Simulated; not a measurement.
A set of 12 reactions (substitution), with CCSD(T)/CBS values in kJ/mol:

```
                                                                                reaction     ΔE
                                 `CCOC` + `C[SiH2]N[SiH3]` → `C[SiH2]N(C)[SiH3]` + `CCO`    3.1
                              `CB(Cl)N=C=O` + `[OH][Ge][F]` → `C[O][Ge][F]` + `O=C=NBCl`  109.1
                                            `N/C=C/[SiH3]` + HBr → `[SiH3]/C=C/Br` + NH₃   10.6
                                                  `CC(O)(O)F` + HCl → `OC(O)(F)Cl` + CH₄   46.6
      `C/C(Cl)=C/CO` + `[NH2][Hf]([F])([F])[F]` → `C[NH][Hf]([F])([F])[F]` + `OC/C=C/Cl`   59.6
                                  `[AlH2][CH2][CH2][GeH3]` + HI → `[AlH2][CH2]CI` + GeH₄   11.6
                                                 `O=CF` + `O[SiH3]` → `O=CO[SiH3]` + H–F  -26.9
`CBC(C)=S` + `[NH]=[Ta]([NH2])([NH2])[NH2]` → `C[N]=[Ta]([NH2])([NH2])[NH2]` + `BC(C)=S`   60.1
                    `C=C=C(C)OC` + `[SiH3][SiH2][TeH]` → `C[Te][SiH2][SiH3]` + `C=C=COC`  -11.4
                                 `CBC(C)=O` + `O[SiH](O)Br` → `CO[SiH](O)Br` + `BC(C)=O`  102.2
                                                       `CC(N)=O` + NH₃ → `NC(N)=O` + CH₄  -26.8
                                          `OCCCS` + `[OH][AlH2]` → `[AlH2][O]CS` + `CCO`   30.5
```

Isolated molecules relaxed with PBE0-D4/def2-TZVP; ΔE leaves out vibrations. CCSD(T)/CBS is the MP2 limit (def2-TZVPP, def2-QZVPP) plus CCSD(T) − MP2 in def2-TZVPP, frozen cores. This one scheme is used for every species. Double bonds are as drawn, so ΔE can hold a change between cis and trans. DFT in def2-TZVPP. B3LYP here is the variant with VWN-RPA as its local correlation; programs differ in this. def2 core potentials past Kr. For Br, Ge, Hf, I, Ta, Te outer-core shells are correlated without core-valence functions, which leaves a few kJ/mol of doubt a bond. Scalar relativity is left out up to krypton. One conformer a species, not always the lowest. Close contacts that the SMILES don't draw, and that count in the energies: S···B 2.24 Å in `CBC(C)=S`; S···B 2.13 Å in `BC(C)=S`; O···B 1.75 Å in `BC(C)=O`; S···Al 2.54 Å in `[AlH2][O]CS`.

(1) Give the mean, mean absolute and largest difference (level minus CCSD(T)/CBS, kJ/mol) for: r2SCAN-D4, PBE0-D4, ωB97X-V, ωB97M-V, B2PLYP, PBE, B3LYP, HF/def2-TZVPP, MP2/def2-TZVPP, CCSD(T)/def2-TZVPP, MP2/def2-QZVPP, SCS-MP2/def2-QZVPP, MP2/CBS(def2), CCSD/CBS(def2). (Best estimate.)

The largest T1 diagnostic in the set is 0.019, for `BC(C)=S` (customary mark 0.02).

CCSD(T)/CBS is a level of theory with its own doubt, and the functionals carry their triple-zeta basis error, so these figures describe this set and don't rank the functionals.

Results:

(1) The program gave:
```json
{"level": "r2SCAN-D4", "mean": "-1.4", "mean absolute": "6.1", "largest": "-18.3"}
{"level": "PBE0-D4", "mean": "-1.4", "mean absolute": "5.2", "largest": "-14.8"}
{"level": "ωB97X-V", "mean": "-0.3", "mean absolute": "5.8", "largest": "10.7"}
{"level": "ωB97M-V", "mean": "0.6", "mean absolute": "4.6", "largest": "9.2"}
{"level": "B2PLYP", "mean": "-0.9", "mean absolute": "4.9", "largest": "8.9"}
{"level": "PBE", "mean": "-3.1", "mean absolute": "7.8", "largest": "-18.7"}
{"level": "B3LYP", "mean": "-1.0", "mean absolute": "7.5", "largest": "13.6"}
{"level": "HF/def2-TZVPP", "mean": "2.9", "mean absolute": "8.7", "largest": "15.2"}
{"level": "MP2/def2-TZVPP", "mean": "-0.8", "mean absolute": "2.5", "largest": "-7.2"}
{"level": "CCSD(T)/def2-TZVPP", "mean": "-0.4", "mean absolute": "2.6", "largest": "4.3"}
{"level": "MP2/def2-QZVPP", "mean": "-0.6", "mean absolute": "2.8", "largest": "-5.4"}
{"level": "SCS-MP2/def2-QZVPP", "mean": "-1.0", "mean absolute": "2.3", "largest": "-6.1"}
{"level": "MP2/CBS(def2)", "mean": "-0.4", "mean absolute": "3.4", "largest": "6.4"}
{"level": "CCSD/CBS(def2)", "mean": "1.6", "mean absolute": "1.9", "largest": "3.4"}
```

Wall times of runs on species here (2 to 16 atoms): PBE0-D4/def2-TZVPP single point (45 runs), 0.15 to 12 s each on 2 to 4 threads, plus one NVIDIA H100 GPU for 4 of the runs; B97M-V/def2-TZVPP single point (31 runs), 0.45 to 16 s each on 2 to 4 threads, plus one NVIDIA H100 GPU for 2 of the runs; wB97X-V/def2-TZVPP single point (45 runs), 0.4 to 14 s each on 2 to 4 threads, plus one NVIDIA H100 GPU for 4 of the runs; wB97M-V/def2-TZVPP single point (45 runs), 0.55 to 18 s each on 2 to 4 threads, plus one NVIDIA H100 GPU for 4 of the runs; PBE0-D4/def2-TZVP relaxation (45 runs), 0.65 s to 2.7 min each on 2 to 4 threads, plus one NVIDIA H100 GPU for 5 of the runs; PBE0-D4/def2-TZVP vibrational analysis (31 runs), 1.2 s to 5.2 min each on 2 to 4 threads, plus one NVIDIA H100 GPU for 2 of the runs. They ran on various AMD EPYC, Arm Neoverse and Intel Xeon processors (where recorded). Some hosts and some GPUs were shared with other jobs. The program was a development build.
